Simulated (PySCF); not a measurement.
## Electric field gradients and quadrupole coupling constants

Species: [Cu(CNMe)2]+, C4H6CuN2 (charge +1 and singlet state).
Cartesian coordinates in Å at the PBE0-D3(BJ)/def2-SVP level; atoms count from 1:
```
atom  x, y, z in Å
Cu1    0.0268   -0.0105    0.0009
C2     0.0273   -0.0128    1.8901
N3     0.0194   -0.0132    3.0475
C4     0.0044   -0.0121    4.4583
H5    -1.0364   -0.0314    4.8101
H6     0.5018    0.8961    4.8264
H7     0.5363   -0.8997    4.8284
C8     0.0143   -0.0049   -1.8866
N9     0.0013   -0.0006   -3.0439
C10   -0.0134    0.0077   -4.4548
H11   -0.6354   -0.8229   -4.8166
H12    1.0131   -0.1094   -4.8295
H13   -0.4290    0.9617   -4.8081
```

Field gradients from the PBE0/pcSseg-1 (pcSseg-2 on Cu) density (PySCF, non-relativistic), principal values in atomic units, ordered |Vxx| ≤ |Vyy| ≤ |Vzz|:

| atom | Vxx | Vyy | Vzz |
| --- | --- | --- | --- |
| Cu1 | 0.6686 | 0.6687 | -1.3373 |

Question: Find the asymmetry η = (Vxx − Vyy)/Vzz and the couplings χ = eQV/h (234.96 MHz × Q in barn × V in au), with Q(63Cu) = −0.22 b.

Answer: 
```tsv
atom	environment	nucleus	η	χzz (MHz)	χxx (MHz)	χyy (MHz)
Cu1	copper bonded to 2 C	63Cu	0.00	69.13	-34.56	-34.57
```

The gradient is axial or nearly so (η below 0.05) at Cu1. At N3 and N9 no principal value exceeds 0.01 au. 

Question: What is Vzz at Cu1 in SI units (1 au = 9.71736 × 10²¹ V/m²)?

Answer: -1.3373 au = -12.995 × 10²¹ V/m².

Question: And the gradient at the other heavy atoms, for which no coupling is worked out here?

Answer: 
| atom | environment | Vzz (au) | η |
| --- | --- | --- | --- |
| C2 | carbon bonded to Cu and N | -0.616 | 0.00 |
| C4 | carbon bonded to N and 3 H | 0.485 | 0.00 |
| C8 | carbon bonded to Cu and N | -0.616 | 0.00 |
| C10 | carbon bonded to N and 3 H | 0.485 | 0.00 |

Question: What couplings would deuterons (Q(2H) = 0.00286 b) have in place of the hydrogens, at this geometry?

Answer: 
```
atom  bonded to  bond length (Å)  Vzz (au)     η  χzz (kHz)
  H5         C4            1.099    0.2793  0.09        188
  H6         C4            1.099    0.2791  0.09        188
  H7         C4            1.099    0.2791  0.09        188
 H11        C10            1.099    0.2791  0.09        188
 H12        C10            1.099    0.2790  0.09        187
 H13        C10            1.099    0.2791  0.09        188
```

Isolated species at its PBE0-D3(BJ)/def2-SVP geometry, gas phase. A larger basis could move these couplings by a tenth or more. Field gradients at transition-metal nuclei can change strongly with the functional.

The PBE0/pcSseg-1 Cu:pcSseg-2 NMR shielding run behind this (13 atoms in its input) took 39 s of wall time on one thread of Arm Neoverse V1, with a peak memory of 1.1 GiB. The host was shared with other jobs, which can slow a run.
